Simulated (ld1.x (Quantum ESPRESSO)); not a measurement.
# Cutoff test, dysprosium, TM

```json
{
  "Element": "dysprosium (Dy)",
  "Generator": "ld1.x (Quantum ESPRESSO) 7.5",
  "Type": "norm-conserving Troullier–Martins (Kleinman–Bylander form)",
  "Functional": "PBE",
  "Relativity": "scalar-relativistic",
  "Frozen core": "[Kr] 4d10",
  "Valence charge": "20",
  "Reference configuration": "4f9.5 5s2 5p6 5d0.5 6s2 6p0",
  "Partial waves": "5p (bound): rc 2.20 bohr; 5d (bound): rc 3.20 bohr; 4f (bound): rc 1.10 bohr; 5s (bound): rc 1.85 bohr",
  "Local potential": "the s channel",
  "Core correction": "none"
}
```

Occupied shells without a wave of their own: 6s. They enter only through the test configuration that unscreens the potential.

The pseudo-atom Hamiltonian at the reference potential is diagonalised in spherical Bessel functions j_l(qr) that vanish at 20 bohr, with q² up to the cutoff. All-electron valence levels (Ry): 5p -1.9829, 6p -0.0936, 5d -0.1294, 4f -0.4457, 5s -3.7417, 6s -0.2975.

How do the lowest levels (Ry) of each channel move with the cutoff, and are there ghosts?

```tsv
cutoff (Ry)	p #1	p #2	d #1	f #1	s #1	s #2	Σ f·Δε (mRy)
8	-1.8596	-0.0846	-0.0892	0.0945	-3.5723	-0.3190	6249.6
18	-1.9803	-0.0941	-0.1293	0.0945	-3.7143	-0.3256	5207.7
35	-1.9828	-0.0948	-0.1294	0.0945	-3.7348	-0.3302	5142.3
55	-1.9829	-0.0948	-0.1294	0.0945	-3.7414	-0.3306	5128.1
90	-1.9829	-0.0948	-0.1294	0.0945	-3.7417	-0.3306	5127.3
140	-1.9829	-0.0948	-0.1294	0.0944	-3.7417	-0.3307	5126.9
230	-1.9829	-0.0948	-0.1294	-0.4098	-3.7417	-0.3307	337.0
400	-1.9829	-0.0948	-0.1294	-0.4452	-3.7417	-0.3307	0.0
```

Result: no extra level below or beside the all-electron valence levels (p, d, f, s tested); 10 mRy is reached at 300 Ry and 1 mRy at over 300 Ry.

The potential misses its own reference levels by up to 0.5 eV. 2 of 7 tests not solved or not reliable.

The calculation behind this needed 3.4 s (wall time) on one thread (processor not recorded).
